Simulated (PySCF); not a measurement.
**Correlation energy of Fm (fermium, neutral)**

[Rn] 5f12 7s1 7p1, one real determinant (an excited configuration). Calculation: PySCF 2.14, in cc-pVDZ-X2C; scalar relativity by spin-free X2C-1e. Frozen: [Xe] 4f14 5d10; 22 electrons correlated.

```csv
level,correlation energy (mhartree)
CCSD,-738.55
(T),-21.85
CCSD(T),-760.40
```

Diagnostics: T1 = 0.014, D1 = 0.0763, largest double amplitude 0.037.

The real determinant used has ⟨L²⟩ near 26 against 42 for a pure I term, so it mixes terms. Spin-orbit coupling, absent here, splits the open shell strongly.

Cost of the coupled-cluster step: about 100 core-seconds, for 22 correlated electrons.

The basis was made for the ground configuration and has no added diffuse functions, which can raise the energy of the promoted electron.

The reference is one real determinant that mixes LS terms of this configuration.
